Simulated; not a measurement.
Ne, configuration [Ne] (the NIST ground configuration). Method: non-relativistic Kohn-Sham, LDA (Slater exchange, Perdew-Wang correlation), spin-polarised, spherical densities, point nucleus; computed with a radial shooting solver on a logarithmic mesh with Libxc functionals.

Local quantities along the radius. ELF = 1/(1 + alpha^2) is the electron localisation function; alpha = (tau - tau_W)/tau_unif compares the Pauli kinetic energy density with that of the uniform gas (summed over spins); s = |grad rho|/(2 (3 pi^2)^(1/3) rho^(4/3)) is the reduced gradient; -r V(r) is the screened charge that the Kohn-Sham potential of spin up presents (atomic units).

r (bohr)    ELF     alpha       s  -r V(r)
0.006189  1.000  0.005472  0.3958    9.859
0.007681  1.000  0.005696  0.3996    9.825
0.009457  1.000  0.005975  0.4042    9.784
0.01164   1.000  0.006338  0.4099    9.733
0.01445   1.000  0.006839  0.4174    9.667
0.01779   1.000  0.007488  0.4264    9.589
0.02191   1.000  0.008375  0.4377    9.493
0.02719   1.000  0.009675  0.4526    9.371
0.03347   1.000   0.01150  0.4708    9.226
0.04121   1.000   0.01423  0.4941    9.051
0.05115   1.000   0.01874  0.5254    8.832
0.06298   0.999   0.02602  0.5646    8.582
0.07816   0.998   0.03969  0.6182    8.278
0.09623   0.996   0.06549  0.6861    7.940
0.1185    0.986    0.1203  0.7741    7.556
0.1471    0.939    0.2556  0.8864    7.109
0.1811    0.748    0.5800  0.9937    6.628
0.2229    0.373     1.296   1.020    6.098
0.2767    0.170     2.212  0.8183    5.500
0.3406    0.192     2.048  0.4817    4.891
0.4194    0.412     1.196  0.3149    4.253
0.5205    0.691    0.6683  0.3398    3.566
0.6408    0.817    0.4727  0.4371    2.902
0.789     0.856    0.4103  0.5613    2.279
0.9792    0.850    0.4200  0.7208    1.722
1.206     0.803    0.4947  0.9253    1.296
1.484     0.695    0.6619   1.218   0.9785
1.842     0.493     1.014   1.688   0.7392
2.268     0.255     1.710   2.439   0.5669
2.793     0.088     3.217   3.777   0.4276
3.466     0.019     7.126   6.528   0.3038

On this mesh the ELF has minima near r = 0.31 bohr, which separate the shells, and maxima near 0.88 (0.86).

Cost: the calculation behind this took 0.09 s of wall time on one thread of Arm Neoverse N1. The host was shared, so the time is rough.
